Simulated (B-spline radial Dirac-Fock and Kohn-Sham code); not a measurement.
**Compton profile of Po⁷²⁺**

System: the Po⁷²⁺ ion in the configuration 1s2 2s2 2p6 3s2.

The run's input, task.json:

```json
{"items": [{
  "Z": 84,
  "q": 72,
  "cfg": [[1, 0, 2], [2, 0, 2], [2, 1, 6], [3, 0, 2]],
  "A": 209,
  "rrms": 5.5628,
  "do": ["scatter"],
  "s": [0.0, 0.05, 0.1, 0.15, 0.2, 0.25, 0.3, 0.35, 0.4, 0.45, 0.5, 0.6, 0.7, 0.8, 0.9, 1.0, 1.1, 1.2, 1.4, 1.6, 1.8, 2.0, 2.5, 3.0, 3.5, 4.0, 5.0, 6.0],
  "pz": [0, 0.1, 0.15, 0.21, 0.31, 0.45, 0.66, 0.95, 1.4, 2.0, 2.9, 4.3, 6.3, 9.1, 13.0, 19.0, 28.0, 41.0, 60.0, 87.0, 130.0],
  "hv_scatter": [1000, 8047.8, 10000, 17479.3, 100000, 200000, 500000, 1000000]
}]}
```

Run with: `python xray_run.py task.json out`

Calculated with a B-spline atomic structure program, using the impulse approximation on Dirac-Fock orbitals of the configuration average with a finite nucleus. pz is in atomic units of momentum; subshell profiles are per electron, for a selection of subshells; open shells are spread over both j values by their weights.

```
  pz   J total   J 2s1/2   J 2p1/2   J 3s1/2
   0    0.2890    0.0297    0.0145    0.0587
0.66    0.2880    0.0297    0.0145    0.0582
0.95    0.2869    0.0296    0.0145    0.0578
 1.4    0.2846    0.0295    0.0145    0.0567
   2    0.2801    0.0293    0.0145    0.0547
 2.9    0.2711    0.0288    0.0145    0.0507
 4.3    0.2526    0.0278    0.0145    0.0426
 6.3    0.2223    0.0257    0.0144    0.0297
 9.1    0.1842    0.0220    0.0143    0.0152
  13    0.1504    0.0163    0.0137   0.00652
  19    0.1185   0.00855    0.0121   0.00545
  28   0.07244   0.00249   0.00841   0.00269
  41   0.03299  0.000791   0.00399  0.000356
  60   0.01333  0.000710   0.00118  0.000189
  87  0.004977  0.000391  0.000246  0.000115
 130  0.001432  0.000119  3.64e-05  3.46e-05
```

J(0) = 0.2890. The 3s1/2 subshell gives the largest part, 41 %.

Mean momentum ⟨p⟩ by subshell (a.u.): 1s1/2 94.4, 2s1/2 34.3, 2p1/2 44.6, 2p3/2 37.8, 3s1/2 19.1.
